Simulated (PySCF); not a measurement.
**From computed data to an observable: oscillator strength and radiative lifetime**

Al(H)(Me)2(OH2) (C2H9AlO), SMILES O.[CH3][AlH][CH3] (of its parts, which are bonded in the computed structure), neutral, multiplicity 1.

Geometry optimised at ωB97X-D3(BJ)/def2-SVP. The structure was generated by enumeration; whether it is a known compound was not checked.

TDDFT-PBE/def2-SVPD run with PySCF puts the first singlet state with f over 0.02 at 5.85 eV (vertical), with the transition dipole (-0.212, -0.202, -0.320) in atomic units.

Q: Find the oscillator strength, the wavelength and the radiative lifetime that this transition would have in vacuum if emission retraced absorption.

A: 
|μ|² = 0.1881 au, so |μ| = 1.10 D. ΔE = 5.85/27.211 = 0.2150 hartree. f = (2/3) ΔE |μ|² = 0.027 (the program prints 0.027).
λ = 1239.84/5.85 = 212 nm; ν = 47183 cm⁻¹.
Einstein's coefficient A = 0.6670 ν² f s⁻¹ (ν in cm⁻¹) = 4.0e7 s⁻¹, so τ = 1/A = 25 ns. This state is S3; the lower singlets have f = 0.002, 0.004. The figure is the radiative limit of this one transition; relaxation, internal conversion, crossing to triplets and a medium change what is measured.
